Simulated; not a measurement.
## Cost against result

Saddle point of C₂H₆BClO, closed shell (C₂H₆BClO ([CH3][CH2][B]([OH])[Cl]) → C₂H₆ (CC) + BClO; bonds formed: C2–H5; bonds broken: B1–C2, O4–H5), PBE0-D4/def2-TZVP structure:

```
11
angstrom
B -0.4177 1.3295 0.5830
C 0.6036 0.0442 -0.1957
C -0.1849 -1.2510 -0.2818
O -0.6386 2.3029 -0.2096
H 0.1072 1.1676 -0.6370
Cl -0.8515 0.8972 2.2319
H 1.1542 0.2119 -1.1397
H 1.3877 0.0496 0.5641
H -0.9668 -1.1831 -1.0406
H -0.6603 -1.4831 0.6712
H 0.4671 -2.0856 -0.5459
```

Barriers are electronic and count from the start structure reached by relaxing down the imaginary mode.

Basis: as named in each row; cores frozen in the correlated methods. B3LYP uses VWN-RPA correlation. Extrapolation: Hartree–Fock as exp(−7.88 √X), correlation as X^−2.97.

Times are rough, for one single point on 4 threads of a shared host (Arm Neoverse V2).

The estimate by CCSD(T) at an estimated basis limit (MP2 extrapolated from triple and quadruple zeta, plus CCSD(T) − MP2 in triple zeta) is 65.17 kcal/mol.

| method | basis | time (s) | barrier (kcal/mol) | method less estimate |
| --- | --- | --- | --- | --- |
| HF | STO-3G | under 1 | 129.83 | 64.66 |
| PBE-D4 | STO-3G | under 1 | 79.76 | 14.59 |
| SPW92 | def2-SVP | under 1 | 52.62 | -12.55 |
| B3LYP-D4 | 6-31G | under 1 | 70.02 | 4.85 |
| PBE-D4 | def2-SVP | under 1 | 54.72 | -10.45 |
| PBE0-D4 | def2-SVP | under 1 | 61.50 | -3.67 |
| SPW92 | def2-TZVPP | 1 | 53.67 | -11.50 |
| PBE-D4 | def2-TZVPP | 2 | 55.66 | -9.51 |
| BLYP-D4 | def2-TZVPP | 2 | 58.53 | -6.64 |
| B3LYP-D4 | def2-TZVPP | 2 | 63.52 | -1.65 |
| BHLYP-D4 | def2-TZVPP | 2 | 70.96 | 5.79 |
| PBE0-D4 | def2-TZVPP | 2 | 62.06 | -3.11 |
| CAM-B3LYP-D4 | def2-TZVPP | 2 | 65.63 | 0.46 |
| wB97M-V | def2-SVP | 3 | 63.96 | -1.21 |
| r2SCAN-D4 | def2-TZVPP | 3 | 59.99 | -5.19 |
| r2SCAN0-D4 | def2-TZVPP | 3 | 64.51 | -0.66 |
| CCSD(T) | def2-SVP | 4 | 65.36 | 0.19 |
| RPA on PBE | def2-TZVPP | 4 | 64.14 | -1.04 |
| B2PLYP | def2-TZVPP | 4 | 63.65 | -1.52 |
| PBE-QIDH | def2-TZVPP | 4 | 64.94 | -0.23 |
| wB97X-V | def2-TZVPP | 6 | 65.47 | 0.30 |
| wB97M-V | def2-TZVPP | 6 | 64.58 | -0.59 |
| B97M-V | def2-TZVPP | 8 | 63.85 | -1.32 |
| MP2 | def2-QZVPP | 16 | 62.18 | -2.99 |
| CCSD(T) | def2-TZVPP | 110 | 65.21 | 0.04 |

All methods are single points on the PBE0-D4 structures.

T1 diagnostic: at most 0.014.

Labels in which every atom is bracketed show which atoms are joined, not bond orders.
